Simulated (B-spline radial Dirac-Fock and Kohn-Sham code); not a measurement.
The computed values come from a radial finite-basis atomic code: multi-electron Dirac-Fock with separately optimised hole states, Breit and Lamb-shift corrections added in first order. Correlation and solid-state effects are left out.

**Question.** Identify the element and charge state from the binding energies below (tabulated ground configuration; the least bound level is included).

```csv
level,binding energy (eV)
K,138726.8
L2,28886.9
M2,9975.3
M3,8697.7
M4,8100.9
N1,4951.8
N3,4328.4
```

**Answer.** Cf⁶²⁺: Z = 98 with 36 electrons, [Ar] 3d10 4s2 4p6. The hydrogen-like estimate √(E/Ry) = 101.0 for the K level lies 3.0 above Z (screening lowers it, relativity raises it); the outermost level, at 4328.4 eV, fixes the charge.
